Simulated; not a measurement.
The gradient vanishes at this geometry of CH4Si2 (point group D2d).

```xyz
7

Si     1.6783     0.0876    -0.1549
Si    -1.6783    -0.0873     0.1548
C     -0.0001     0.0016     0.0001
H      2.4413     1.3678    -0.1213
H      2.5475    -1.1094    -0.3395
H     -2.6142    -0.0249    -1.0039
H     -2.3745    -0.2354     1.4647
```
Charge 0, spin multiplicity 1.

**Question.** Is this stationary point a minimum or a saddle point for PBE-D3(BJ)/def2-TZVP, restricted? Give the evidence from the Hessian.

**Answer.** Minimum. Modes (cm⁻¹): 126, 126, 435, 480, 480, 569 (the lowest ones). The finite-difference Hessian keeps the D3 coordination weights fixed. Another start of this set ends 29.0 kcal/mol lower at this level (bonds 1 C–H, 2 C–Si, 3 H–Si, 1 Si–Si, with one silicon-bound H partly bridging to the other Si; Cs).
